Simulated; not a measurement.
The cluster ScC4. Total charge 0; doublet. Geometry PBE0-D4/def2-SVP, basis def2-TZVP.

| atom | x (Å) | y (Å) | z (Å) |
| --- | --- | --- | --- |
| Sc1 | 0.3518 | -1.2525 | -0.5141 |
| C2 | -1.2087 | -0.7565 | 0.9077 |
| C3 | -0.6850 | 0.3665 | 0.6497 |
| C4 | 0.3135 | 0.9570 | -0.1061 |
| C5 | 1.2285 | 0.6854 | -0.9372 |

```tsv
run	HOMO (eV)	LUMO (eV)
A	-5.05	-2.65
B	-4.21	-3.44
C	-3.97	-3.61
D	-3.88	-3.47
E	-5.26	-2.54
```

The structure comes from a short search, and lower isomers may exist.

HOMO and LUMO are taken over both spins.

The runs used BLYP, PBE, PBE0, r2SCAN, r2SCAN0. Estimate which is which.

A PBE0 (25 % exact exchange); B r2SCAN (0 % exact exchange); C PBE (0 % exact exchange); D BLYP (0 % exact exchange); E r2SCAN0 (25 % exact exchange). Exact exchange lowers occupied and raises empty levels; among semilocal functionals meta-GGAs tend to open the gap a little, and such runs are hard to tell apart. The gap grows from 0.37 eV (PBE) to 2.72 eV (r2SCAN0).

Run times: 5 timed runs behind this (inputs of 5 atoms) needed 1.8 to 9.5 s of wall time each (median 3.7 s), on 4 threads of Intel Xeon 6975P-C. Of these: PBE0-D4/def2-TZVP single point, 3.7 s. The hosts were shared, so the times are rough. The program was a development build.
